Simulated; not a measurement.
Results of a calculation; reference values are marked as such.
Charge is removed step by step from the 7p1/2 level of Fl, starting from [Rn] 5f14 6d10 7s2 7p(1/2: 2, 3/2: 0). Level of theory: Dirac Kohn-Sham, PBEsol, spin-unpolarised, spherical densities, finite nucleus; Fermi nuclear charge, rms radius 6.1 fm (estimated from 0.836 A^(1/3) + 0.57 fm) (a radial shooting solver on a logarithmic mesh with Libxc functionals).

removed (e)	E - E(0) (eV)	eigenvalue (eV)	E minus straight line (eV)
0	0.000	-4.945	0.000
0.25	1.461	-6.756	-0.709
0.5	3.384	-8.639	-0.956
0.75	5.786	-10.584	-0.725
1	8.681	-12.584	0.000

Removing the whole electron costs 8.681 eV by Delta-SCF, against 4.945 eV from minus the eigenvalue at the starting occupation. Slater's transition state (half an electron removed) gives 8.639 eV. Integrating minus the eigenvalue over the occupation (Janak's theorem) gives 8.681 eV. The mean slope of the eigenvalue, de/dn, is 7.64 eV per electron.

Cost: 5 timed runs behind this needed 0.23 to 0.24 s of wall time each (median 0.24 s), on one thread (processor not recorded).
